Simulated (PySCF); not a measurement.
O2Si, charge +1, doublet (typed; the unrestricted solution is spin-contaminated), at a GFN2-xTB geometry (a state made from the parent by changing its charge; the spin is typed, not shown lowest). Base run: MP2/6-31G* run with PySCF.

The PySCF input:
```python
from pyscf import gto, scf, mp

mol = gto.M(
    atom='''
O    -1.489616    0.176880   -0.042451
Si   -0.004916   -0.054538    0.039928
O     1.498219   -0.081438   -0.027423
''',
    basis='6-31g*',
    charge=1,
    spin=1,
    verbose=4,
)

mf = scf.UHF(mol)
mf.kernel()

pt = mp.MP2(mf)
pt.kernel()
print('E(MP2) = %.10f' % pt.e_tot)
```

Each row names what was changed in the base input (with any setting that the change needs).

```
change                        ΔE vs base (eV)  SCF-reference <S^2>  SCF cycles        outcome
----------------------------  ---------------  -------------------  ----------  -------------
base                                     0.00                1.216          19      converged
charge = 2; multiplicity = 3                -                    -          50  not converged
charge = 3; multiplicity = 2            47.45                0.926          33      converged
charge = 1; multiplicity = 4             4.78                4.237          21      converged
charge = 1; multiplicity = 6            10.53                8.899          16      converged
charge = 0; multiplicity = 1           -13.64                0.000           9      converged
charge = 2; multiplicity = 1            20.30                0.000          14      converged
```

Open shells are given as the SCF converged; they aren't shown to be the lowest states, and a large step between rows can be another state.

All states are at the same geometry, so the differences are vertical. Another spin state of an ion may lie lower. Anions depend strongly on diffuse functions, and one that lies above the neutral species isn't bound at this level. A row whose <S^2> is well above S(S+1) is a mixture of spin states.
